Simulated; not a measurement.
A set of 12 reactions (substitution), with CCSD(T)/CBS values in kJ/mol:

```csv
reaction,ΔE
`C#C[SiH2][AlH2]` + `NCS` → `C#CSCN` + `[AlH2][SiH3]`,45.1
`CC[Se][SiH3]` + `C=C(N)I` → `C=C(I)NC` + `C[Se][SiH3]`,23.5
`B[SiH2][CH2][InH2]` + H₂S → `B[SiH2]CS` + `[InH3]`,64.6
`CC(F)S` + HBr → `CC(F)Br` + H₂S,3.9
`CC(=N)C(C)=O` + `C[SeH]` → `C[Se]C(C)=O` + `CC=N`,4.4
`[OH][AlH][CH2]O[SiH2]F` + `N[SiH3]` → `[OH][AlH][CH2]N[SiH3]` + `O[SiH2]F`,-27.7
`C=N/C([SiH3])=C\O` + H–F → `C=N/C([SiH3])=C\F` + H₂O,12.7
`C/C(Br)=[CH]\[AlH2]` + H–F → `C/C(Br)=C\F` + `[AlH3]`,112.5
`COB(C)OC` + `NC(O)(O)F` → `COC(N)(O)F` + `COB(C)O`,-7.8
`C=CCCCCC` + `[OH][GeH3]` → `CC[O][GeH3]` + `C=CCCC`,39.0
`C=CBC[SiH3]` + `SSS` → `[SiH3]CSSS` + `BC=C`,58.2
`CC(=S)[SeH]` + NH₃ → `NC(=S)[SeH]` + CH₄,-28.2
```

Program: an electronic-structure code. Geometries: PBE0-D4/def2-TZVP. ΔE: electronic, gas phase. CCSD(T)/CBS adds triple-zeta CCSD(T) − MP2 to the extrapolated MP2 energy (def2 sets, frozen cores). This one scheme is used for every species. Double bonds are as drawn, so ΔE can hold a change between cis and trans. Functionals use def2-TZVPP. B3LYP here is the variant with VWN-RPA as its local correlation; programs differ in this. Elements past krypton have def2 core potentials. For Br, Ge, I, In, Se outer-core shells are correlated without core-valence functions, which leaves a few kJ/mol of doubt a bond. Scalar relativity is left out up to krypton. Each species was taken in one conformer, which may not be the lowest.

(1) Give the mean, mean absolute and largest difference (level minus CCSD(T)/CBS, kJ/mol) for: PBE-D4, PBE0-D4, B3LYP-D4, ωB97M-V, B2PLYP, PBE, B3LYP, HF/def2-TZVPP, MP2/def2-TZVPP, SCS-MP2/def2-TZVPP, CCSD/def2-TZVPP, HF/def2-QZVPP, HF/CBS(def2), MP2/CBS(def2). (Estimate.)

The largest T1 diagnostic in the set is 0.015, for `NC(=S)[SeH]` (customary mark 0.02).

CCSD(T)/CBS is a level of theory with its own doubt, and the functionals carry their triple-zeta basis error, so these figures describe this set and don't rank the functionals.

Results:

(1) Computed: 
| level | mean | mean absolute | largest |
| --- | --- | --- | --- |
| PBE-D4 | -7.3 | 7.5 | -22.0 |
| PBE0-D4 | -5.0 | 5.8 | -14.3 |
| B3LYP-D4 | -6.2 | 7.8 | -16.3 |
| ωB97M-V | -3.6 | 5.2 | -15.7 |
| B2PLYP | -4.9 | 6.2 | -13.4 |
| PBE | -8.2 | 9.1 | -20.5 |
| B3LYP | -7.5 | 10.1 | -23.0 |
| HF/def2-TZVPP | -5.5 | 13.2 | -31.4 |
| MP2/def2-TZVPP | 0.0 | 3.0 | 8.0 |
| SCS-MP2/def2-TZVPP | -1.6 | 2.2 | -6.9 |
| CCSD/def2-TZVPP | -0.9 | 3.5 | -10.1 |
| HF/def2-QZVPP | -5.3 | 13.2 | -31.3 |
| HF/CBS(def2) | -5.3 | 13.2 | -31.3 |
| MP2/CBS(def2) | 1.1 | 4.2 | 14.5 |

Wall times of runs on species here (2 to 21 atoms): PBE-D4/def2-TZVPP single point (46 runs), 0.2 to 17 s each on 2 to 4 threads, plus one NVIDIA H100 GPU for 3 of the runs; B97M-V/def2-TZVPP single point (32 runs), 0.45 to 46 s each on 2 to 4 threads; PBE0-D4/def2-TZVP relaxation (46 runs), 0.6 s to 2.5 min each on 2 to 4 threads, plus one NVIDIA H100 GPU for 4 of the runs; CCSD(T)/def2-TZVPP single point (46 runs), 0.25 s to 10 min each on 2 to 4 threads, plus one NVIDIA H100 GPU for 4 of the runs. They ran on various AMD EPYC, Arm Neoverse and Intel Xeon processors (where recorded). Some hosts and some GPUs were shared with other jobs. The program was a development build.
